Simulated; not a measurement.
Relaxation of W(O)2(OH) (intended: SMILES [O]=[W](=[O])[OH]; bond W1-O2 stretched by 0.5 A). Method: PBE0/def2-TZVP with def2 ECPs, unrestricted as run.

Input:
```yaml
crystal:
  periodic: [false, false, false]
  atoms:
    - { symbol: W, position_ang: [0.2111, -0.3386, 0.3078] }
    - { symbol: O, position_ang: [2.2364, -0.8912, -0.333] }
    - { symbol: O, position_ang: [-0.3211, -1.1062, 1.7228] }
    - { symbol: O, position_ang: [-0.7995, 0.8473, -0.597] }
    - { symbol: H, position_ang: [-1.327, 1.4888, -1.1006] }
basis:
  gaussian: { orbitals: def2-TZVP }
hamiltonian:
  xc: pbe0
magnetization:
  spin_polarized: true
  initial_magnetization: 1
relax:
  f_tol: 0.004
  max_steps: 150
  escape_saddle: false
```

Output:

```
[...]
the calculation of the forces begins
reference -7981.92367157 eV, -293.3302845879 hartree; 20, 19 occupied and 119, 120 virtual orbitals, 897 factors
relax step  12: F+E_penalty+E_count = -7981.92364071 eV  Δ(F+E_penalty+E_count) = -9.716e-3 eV  max|allowed force component| = 5.840e-1 eV/Å  Δτ_max = 0.0503 Å  (47 SCF iters, accepted)
these checks for a lower state are left out or cut short: starts, cluster_reference, orbital_swaps, neighbouring_geometries, increment
integrals: 0.05 GiB planned
897 factors; their error is unknown
mean field: 0.63 GiB planned
mean field -7981.93751006 eV, -293.3307931433 hartree, gradient 4.4e-5 eV, S^2 0.758967; 0 other end points of the search recorded, 0 dependent functions left out
the calculation of the forces begins
reference -7981.93754096 eV, -293.3307942788 hartree; 20, 19 occupied and 119, 120 virtual orbitals, 897 factors
relax step  13: F+E_penalty+E_count = -7981.93751006 eV  Δ(F+E_penalty+E_count) = -1.387e-2 eV  max|allowed force component| = 6.483e-1 eV/Å  Δτ_max = 0.0445 Å  (41 SCF iters, accepted)
these checks for a lower state are left out or cut short: starts, cluster_reference, orbital_swaps, neighbouring_geometries, increment
integrals: 0.05 GiB planned
897 factors; their error is unknown
mean field: 0.64 GiB planned
mean field -7981.95080185 eV, -293.3312816075 hartree, gradient 2.0e-5 eV, S^2 0.758121; 0 other end points of the search recorded, 0 dependent functions left out
the calculation of the forces begins
reference -7981.95083273 eV, -293.3312827423 hartree; 20, 19 occupied and 119, 120 virtual orbitals, 897 factors
relax step  14: F+E_penalty+E_count = -7981.95080185 eV  Δ(F+E_penalty+E_count) = -1.329e-2 eV  max|allowed force component| = 6.824e-1 eV/Å  Δτ_max = 0.0731 Å  (46 SCF iters, accepted)
these checks for a lower state are left out or cut short: starts, cluster_reference, orbital_swaps, neighbouring_geometries, increment
integrals: 0.05 GiB planned
897 factors; their error is unknown
mean field: 0.64 GiB planned
mean field -7981.95754888 eV, -293.3315295562 hartree, gradient 1.8e-5 eV, S^2 0.758112; 0 other end points of the search recorded, 0 dependent functions left out
the calculation of the forces begins
reference -7981.95757975 eV, -293.3315306905 hartree; 20, 19 occupied and 119, 120 virtual orbitals, 897 factors
relax step  15: F+E_penalty+E_count = -7981.95754888 eV  Δ(F+E_penalty+E_count) = -6.747e-3 eV  max|allowed force component| = 6.882e-1 eV/Å  Δτ_max = 0.0504 Å  (41 SCF iters, accepted)
these checks for a lower state are left out or cut short: starts, cluster_reference, orbital_swaps, neighbouring_geometries, increment
integrals: 0.05 GiB planned
897 factors; their error is unknown
mean field: 0.64 GiB planned
mean field -7981.96578142 eV, -293.3318320965 hartree, gradient 1.1e-5 eV, S^2 0.757842; 0 other end points of the search recorded, 0 dependent functions left out
the calculation of the forces begins
reference -7981.96581229 eV, -293.3318332309 hartree; 20, 19 occupied and 119, 120 virtual orbitals, 897 factors
relax step  16: F+E_penalty+E_count = -7981.96578142 eV  Δ(F+E_penalty+E_count) = -8.233e-3 eV  max|allowed force component| = 2.377e-1 eV/Å  Δτ_max = 0.0569 Å  (41 SCF iters, accepted)
these checks for a lower state are left out or cut short: starts, cluster_reference, orbital_swaps, neighbouring_geometries, increment
integrals: 0.05 GiB planned
897 factors; their error is unknown
mean field: 0.64 GiB planned
mean field evaluation 320: about -7981.9445 eV, gradient 2.0e-1 eV
mean field -7981.97201382 eV, -293.3320611330 hartree, gradient 2.1e-5 eV, S^2 0.758147; 0 other end points of the search recorded, 0 dependent functions left out
the calculation of the forces begins
reference -7981.97204468 eV, -293.3320622669 hartree; 20, 19 occupied and 119, 120 virtual orbitals, 897 factors
relax step  17: F+E_penalty+E_count = -7981.97201382 eV  Δ(F+E_penalty+E_count) = -6.232e-3 eV  max|allowed force component| = 2.240e-1 eV/Å  Δτ_max = 0.0493 Å  (40 SCF iters, accepted)
these checks for a lower state are left out or cut short: starts, cluster_reference, orbital_swaps, neighbouring_geometries, increment
integrals: 0.05 GiB planned
897 factors; their error is unknown
mean field: 0.63 GiB planned
mean field -7981.96952906 eV, -293.3319698196 hartree, gradient 1.8e-5 eV, S^2 0.758682; 0 other end points of the search recorded, 0 dependent functions left out
the calculation of the forces begins
reference -7981.96955992 eV, -293.3319709540 hartree; 20, 19 occupied and 119, 120 virtual orbitals, 897 factors
relax step  18: F+E_penalty+E_count = -7981.96952906 eV  Δ(F+E_penalty+E_count) = +2.485e-3 eV  max|allowed force component| = 3.305e-1 eV/Å  Δτ_max = 0.0745 Å  (44 SCF iters, rejected (line search))
these checks for a lower state are left out or cut short: starts, cluster_reference, orbital_swaps, neighbouring_geometries, increment
integrals: 0.05 GiB planned
897 factors; their error is unknown
mean field: 0.64 GiB planned
mean field -7981.97422363 eV, -293.3321423420 hartree, gradient 1.4e-5 eV, S^2 0.758357; 0 other end points of the search recorded, 0 dependent functions left out
the calculation of the forces begins
reference -7981.97425449 eV, -293.3321434761 hartree; 20, 19 occupied and 119, 120 virtual orbitals, 897 factors
relax step  19: F+E_penalty+E_count = -7981.97422363 eV  Δ(F+E_penalty+E_count) = -2.210e-3 eV  max|allowed force component| = 4.327e-2 eV/Å  Δτ_max = 0.0372 Å  (40 SCF iters, accepted)
these checks for a lower state are left out or cut short: starts, cluster_reference, orbital_swaps, neighbouring_geometries, increment
integrals: 0.05 GiB planned
897 factors; their error is unknown
mean field: 0.64 GiB planned
mean field -7981.97433315 eV, -293.3321463668 hartree, gradient 2.2e-5 eV, S^2 0.758367; 0 other end points of the search recorded, 0 dependent functions left out
the calculation of the forces begins
reference -7981.97436400 eV, -293.3321475004 hartree; 20, 19 occupied and 119, 120 virtual orbitals, 897 factors
relax step  20: F+E_penalty+E_count = -7981.97433315 eV  Δ(F+E_penalty+E_count) = -1.095e-4 eV  max|allowed force component| = 4.376e-2 eV/Å  Δτ_max = 0.0152 Å  (42 SCF iters, accepted)
these checks for a lower state are left out or cut short: starts, cluster_reference, orbital_swaps, neighbouring_geometries, increment
integrals: 0.05 GiB planned
897 factors; their error is unknown
mean field: 0.63 GiB planned
mean field evaluation 352: about -7981.9745 eV, gradient 1.8e-3 eV
mean field -7981.97446020 eV, -293.3321510356 hartree, gradient 1.4e-5 eV, S^2 0.758449; 0 other end points of the search recorded, 0 dependent functions left out
the calculation of the forces begins
reference -7981.97449106 eV, -293.3321521697 hartree; 20, 19 occupied and 119, 120 virtual orbitals, 897 factors
relax step  21: F+E_penalty+E_count = -7981.97446020 eV  Δ(F+E_penalty+E_count) = -1.270e-4 eV  max|allowed force component| = 8.048e-3 eV/Å  Δτ_max = 0.0050 Å  (42 SCF iters, accepted)
these checks for a lower state are left out or cut short: starts, cluster_reference, orbital_swaps, neighbouring_geometries, increment
integrals: 0.05 GiB planned
897 factors; their error is unknown
mean field: 0.63 GiB planned
mean field -7981.97446772 eV, -293.3321513121 hartree, gradient 1.6e-5 eV, S^2 0.758414; 0 other end points of the search recorded, 0 dependent functions left out
the calculation of the forces begins
reference -7981.97449858 eV, -293.3321524462 hartree; 20, 19 occupied and 119, 120 virtual orbitals, 897 factors
relax step  22: F+E_penalty+E_count = -7981.97446772 eV  Δ(F+E_penalty+E_count) = -7.523e-6 eV  max|allowed force component| = 2.947e-3 eV/Å  Δτ_max = 0.0016 Å  (44 SCF iters, accepted)
integrals: 0.05 GiB planned
897 factors; their error is unknown
mean field: 0.63 GiB planned
mean field evaluation 384: about -7981.9745 eV, gradient 7.5e-5 eV
mean field -7981.97446772 eV, -293.3321513121 hartree, gradient 3.7e-5 eV, S^2 0.758414; 1 other end points of the search recorded, 0 dependent functions left out
the calculation of the forces begins
reference -7981.97449858 eV, -293.3321524462 hartree; 20, 19 occupied and 119, 120 virtual orbitals, 897 factors
Total energy: -7981.97449858 eV, -293.3321524462 hartree
Atom 0 at     0.163153    -0.574341     0.145851 Å, force     0.002947    -0.000019     0.001248 eV/Å
Atom 1 at     1.825507    -0.541464    -0.231818 Å, force    -0.001344    -0.000092    -0.000720 eV/Å
Atom 2 at    -0.110646    -1.096279     1.746645 Å, force    -0.001012     0.000324    -0.000478 eV/Å
Atom 3 at    -1.007338     0.722797    -0.550636 Å, force    -0.001255    -0.001829     0.000422 eV/Å
Atom 4 at    -0.870776     1.489387    -1.110042 Å, force     0.000665     0.001616    -0.000472 eV/Å
Dipole moment:    -0.389915     0.353373    -0.628701 e Å
```

Vibrations at the relaxed geometry, end of the output:

```
897 factors; their error is unknown
mean field: 0.64 GiB planned
mean field evaluation 224: about -7981.9744 eV, gradient 3.7e-4 eV
mean field -7981.97439964 eV, -293.3321488103 hartree, gradient 2.7e-6 eV, S^2 0.758414; 0 other end points of the search recorded, 0 dependent functions left out
the calculation of the forces begins
reference -7981.97443038 eV, -293.3321499400 hartree; 20, 19 occupied and 119, 120 virtual orbitals, 897 factors
Total energy: -7981.97448698 eV, -293.3321520199 hartree
Atom 0 at     0.163153    -0.574341     0.145851 Å, force     0.002940     0.000489     0.001101 eV/Å
Atom 1 at     1.825507    -0.541464    -0.231818 Å, force    -0.001326    -0.000259    -0.000699 eV/Å
Atom 2 at    -0.110646    -1.096279     1.746644 Å, force    -0.000961     0.000044    -0.000222 eV/Å
Atom 3 at    -1.007338     0.722797    -0.550636 Å, force    -0.001318    -0.001873     0.000304 eV/Å
Atom 4 at    -0.870776     1.489387    -1.110042 Å, force     0.000663     0.001598    -0.000484 eV/Å
Dipole moment:    -0.389915     0.353373    -0.628701 e Å
Vibrations: 118.45 213.35 305.87 370.67 554.14 741.47 1001.22 1051.20 3918.67 cm⁻¹, zero-point energy 0.512988 eV
```

Outcome: the intended bonds are there; minimum. Spin–orbit coupling is left out, which matters for heavy atoms. The multiplicity was held at 2; other spin states were not compared, and one may lie lower. <S²> = 0.76. Bonds are judged by distance (1.2 times the sum of covalent radii, 1.32 for bridging hydrogen, 1.5 where pieces are held stiffly; atoms across a flat four-ring of two O, N, S or halogen bridges, and doubly bridged s-block atoms, are not joined).
